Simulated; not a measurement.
Coupled-cluster diagnostics for Cu(IMe)F (C5H8CuFN2).

Geometry of the singlet (PBE-D4/def2-SVP):

| atom | x (Å) | y (Å) | z (Å) |
| --- | --- | --- | --- |
| Cu1 | 1.340 | -0.886 | 1.744 |
| C2 | 0.295 | -0.196 | 0.382 |
| N3 | -1.075 | -0.108 | 0.328 |
| C4 | -1.945 | -0.567 | 1.397 |
| C5 | -1.501 | 0.473 | -0.857 |
| C6 | -0.371 | 0.762 | -1.579 |
| N7 | 0.706 | 0.348 | -0.810 |
| C8 | 2.103 | 0.465 | -1.192 |
| H9 | -2.522 | 0.276 | 1.827 |
| H10 | -2.649 | -1.340 | 1.027 |
| H11 | -1.300 | -1.005 | 2.183 |
| H12 | -2.558 | 0.633 | -1.092 |
| H13 | -0.253 | 1.222 | -2.565 |
| H14 | 2.707 | 0.035 | -0.370 |
| H15 | 2.305 | -0.097 | -2.127 |
| H16 | 2.385 | 1.527 | -1.337 |
| F17 | 2.334 | -1.543 | 3.042 |

Correlated methods freeze 17 core orbitals.

**Question.** Estimate the CCSD(T) correlation energy, the shares of MP2 and (T), T1 and the reference's ⟨S²⟩ for: charge 0, singlet, own geometry in def2-SVP; and the rough time on 4 threads of Intel Xeon Platinum 8259CL on a shared host.

**Answer.** 
```json
{"state": "charge 0, singlet, own geometry", "basis": "def2-SVP", "correlation (eV)": "-43.677", "MP2 share (%)": "95.8", "(T) share (%)": "3.9", "T1": "0.021", "⟨S²⟩ (pure)": "0.00 (0.00)", "wall time": "2.7 min"}
```
Customary marks for T1 are 0.02 (closed shells), 0.045 (open shells) and about 0.05 (3d metals). T1 exceeds 0.02 in 1 of 1 rows and 0.045 in 0; the higher it lies, the less the single-reference result can be trusted.
